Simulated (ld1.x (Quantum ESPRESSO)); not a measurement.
Wu–Cohen ultrasoft dataset for curium (Cm), scalar-relativistic all-electron reference.

curium, ultrasoft, made with ld1.x (Quantum ESPRESSO) 7.5 (Wu–Cohen, scalar-relativistic). Core [Xe] 4f14 5d10, reference 5f7 6s2 6p6 6d1 7s0.5 7p0 (charge +1.5). Waves: 6s (bound): rcut 1.70, rcutus 2.00 bohr; 7s (bound): rcut 1.70, rcutus 2.00 bohr; 6p (bound): rcut 2.15, rcutus 2.45 bohr; 7p (bound, empty): rcut 2.15, rcutus 2.45 bohr; 6d (bound): rcut 3.30, rcutus 4.10 bohr; 6d channel at 3.05 Ry: rcut 3.30, rcutus 4.10 bohr; 5f (bound): rcut 1.55, rcutus 1.70 bohr; 5f channel at 0.5 Ry: rcut 1.55, rcutus 1.70 bohr. Local part: all-electron potential smoothed inside 2.75 bohr (lloc = -2). Core correction: none. Augmentation charge: built from norm-conserving waves at rcut, not smoothed further.

All-electron outer shells of the reference configuration (Wu–Cohen, scalar-relativistic, ld1.x):

| shell | level (eV) | outermost node (bohr) | outermost maximum (bohr) |
| --- | --- | --- | --- |
| 5p | -257.51 | 0.38 | 0.65 |
| 5d | -131.05 | 0.40 | 0.73 |
| 6s | -66.15 | 0.72 | 1.23 |
| 6p | -36.01 | 0.82 | 1.49 |
| 5f | -16.82 | 0.40 | 0.91 |
| 7s | -12.74 | 1.59 | 3.00 |
| 6d | -11.08 | 0.98 | 2.17 |
| 7p | -7.76 | 2.01 | 4.05 |

**Question.** Is a potential produced?

**Answer.** No. ld1.x (Quantum ESPRESSO) 7.5 stopped with "chargeps: negative rho": the spherical valence density built from the smooth waves and the augmentation charge turned negative at some radius.

The calculation behind this lasted 1.4 s of wall time on one thread (processor not recorded).
